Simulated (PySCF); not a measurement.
## Identify the compound

The spectra below were simulated for a compound C$_{4}$H$_{12}$N$_{2}$Si.

1H NMR (400 MHz, computed): δ 5.08 (s, 2H), 4.44 (m, 1H), 4.43 (m, 1H), 2.89 (s, 6H), 0.06 (br s, 2H).

13C{1H} NMR (computed): δ 157.0 (C), 101.7 (CH2), 42.7 (CH3, 2C).

[PySCF: shielding tensors at PBE0/pcSseg-1 (GIAO); coordinates at the GFN2-xTB level; gas phase; no relativistic terms; one conformer; one averaged value for each set of equivalent atoms]

Scale: 1H (31.72 ppm) and 13C (186.93 ppm) against TMS (reference shieldings calculated alike).

**Question.** Choose the structure that fits.
A. C=CN(C)N(C)[SiH3]
B. C[Si](N)(N)C1CC1
C. C/C=N\N([SiH3])CC
D. C=C([SiH2]N)N(C)C
E. C[C@H]1CC[Si]1(N)N
F. CC(C)/C=N\N[SiH3]

**Answer.** D. 

Rings plus π bonds: 1 (no ring in the answer). 3 carbon signals for 4 carbons: some carbons are equivalent by symmetry or fast rotation. Carbon types of the structure: 1 × C, 1 × CH2, 2 × CH3, leaving 4 H on heteroatoms. δC 157.0: alkene carbon bearing nitrogen; an sp2 carbon further deshielded by the attached heteroatom. δC 101.7: β carbon of an enol-ether or enamine type C=C; the O or N lone pair pushes π density onto this β carbon and shields it. δC 42.7: methyl carbon bonded to N; pulled downfield by the heteroatom. δH 2.89: hydrogen on a methyl carbon bonded to N; its carbon carries N, which withdraws density. δH 0.06: hydrogen on a nitrogen bonded to Si; exchangeable, gas-phase position.

The others: CC(C)/C=N\N[SiH3] has carbons computed at 146.1, 24.3, 21.9, with a different DEPT pattern; C/C=N\N([SiH3])CC would give 4 carbon signals, not 3; C[Si](N)(N)C1CC1 has carbons computed at 2.3, 1.8, 1.4, with a different DEPT pattern; C[C@H]1CC[Si]1(N)N would give 4 carbon signals, not 3; C=CN(C)N(C)[SiH3] would give 4 carbon signals, not 3.

OH/NH shifts are gas-phase values; hydrogen bonding in solution moves them, usually downfield. Shifts are as computed. Against solution values, carbons near 30 ppm lie about +3 ppm off and those near 130 ppm about +5 ppm. Of 1211 compounds with measured shifts, 218 miss one by over three times the rms of a fit or turn the order of signals round; such compounds aren't used in these exercises. No couplings were computed; multiplicities are counted from neighbouring protons, with m where these are inequivalent, close in shift, in a saturated or five-membered ring or joined by F or P, and br s for small geminal =CH2 splittings.

Timing: 6 timed runs behind this (PBE0/pcSseg-1 NMR shielding; inputs of 19 atoms) took 27 s to 2 min of wall time each (median 48 s), on one thread of various Arm Neoverse and Intel Xeon processors (where recorded). Some hosts were shared with other jobs.
